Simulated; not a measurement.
`CO[SiH](F)S[SiH2]Cl` + `[SH][GeH2][Cl]` → `Cl[SiH2][S][GeH2][Cl]` + `CO[SiH](F)S`  (ligand exchange at the Si–S bond)

Calculated with an electronic-structure code (gas phase, PBE0-D4/def2-TZVP geometries, no zero-point term in ΔE). CBS: MP2 limit from def2 TZ/QZ plus the TZ coupled-cluster correction, frozen cores. Functionals use def2-TZVPP. B3LYP here is the variant with VWN-RPA as its local correlation; programs differ in this. For Ge outer-core shells are correlated without core-valence functions, which leaves a few kJ/mol of doubt a bond. Scalar relativity is left out up to krypton. One conformer a species, not always the lowest.

Question: Is it downhill or uphill in electronic energy at CCSD(T)/CBS, and by how much? (Best estimate.)

Answer: the program gave: Nearly level: ΔE = +0.3 kcal/mol.

Question: What do these levels give: PBE0-D4, ωB97M-V, B2PLYP, PBE, PBE0, B3LYP, MP2/def2-TZVPP, SCS-MP2/def2-TZVPP, HF/def2-QZVPP, MP2/def2-QZVPP, MP2/CBS(def2), CCSD/CBS(def2)? (Estimate.)

Answer: the program gave: PBE0-D4 0.7, ωB97M-V 0.4, B2PLYP 0.6, PBE 1.0, PBE0 0.9, B3LYP 1.0, MP2/def2-TZVPP 0.1, SCS-MP2/def2-TZVPP 0.2, HF/def2-QZVPP 1.1, MP2/def2-QZVPP 0.2, MP2/CBS(def2) 0.1, CCSD/CBS(def2) 0.4 kcal/mol.

Largest T1 diagnostic among the species: 0.012.

Wall times of runs on species here: PBE0-D4/def2-TZVP vibrational analysis (2 runs), 61 s to 2.4 min each. They ran on 2 to 4 threads of Intel Xeon at 2.8 GHz (where recorded). Some shared hosts; development build.
